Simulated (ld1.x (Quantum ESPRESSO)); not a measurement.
# PBE RRKJ dataset for rhenium, scalar-relativistic all-electron reference.

ld1.x (Quantum ESPRESSO) 7.5 input, shortened:

```
&input
   title='Re', zed=75., rel=1, dft='PBE', iswitch=3,
   config='[Xe] 4f14 5d5 6s1.5 6p0.5'
 /
 &inputp
   pseudotype=2, tm=.false., lloc=0,
   nlcc=.false.
 /
3
5P  2  1   6.00   0.00  1.25  1.25  0.0
5D  3  2   5.00   0.00  1.35  1.35  0.0
6S  1  0   1.50   0.00  1.95  1.95  0.0
 &test
   configts(1)='5p6 5d5 6s1.5 6p0.5'
 /
```

Occupied shells without a wave of their own: 6p. They enter only through the test configuration that unscreens the potential.

All-electron outer shells of the reference configuration (PBE, scalar-relativistic, ld1.x):

| shell | level (eV) | outermost node (bohr) | outermost maximum (bohr) |
| --- | --- | --- | --- |
| 5s | -86.13 | 0.52 | 0.93 |
| 5p | -47.90 | 0.56 | 1.06 |
| 4f | -43.19 | – | 0.41 |
| 6s | -6.54 | 1.24 | 2.54 |
| 5d | -6.17 | 0.62 | 1.41 |
| 6p | -1.75 | 1.48 | 3.56 |

Does the generator finish with these settings?

No. ld1.x (Quantum ESPRESSO) 7.5 stopped with "compute_phi: phi has nodes before r_c": the RRKJ expansion in Bessel functions gave a pseudo-wave with a node inside its radius. Before that it printed "This function has    1 nodes for 0 < r <    1.262".

Timing: the calculation behind this lasted 0.18 s of wall time on one thread (processor not recorded).
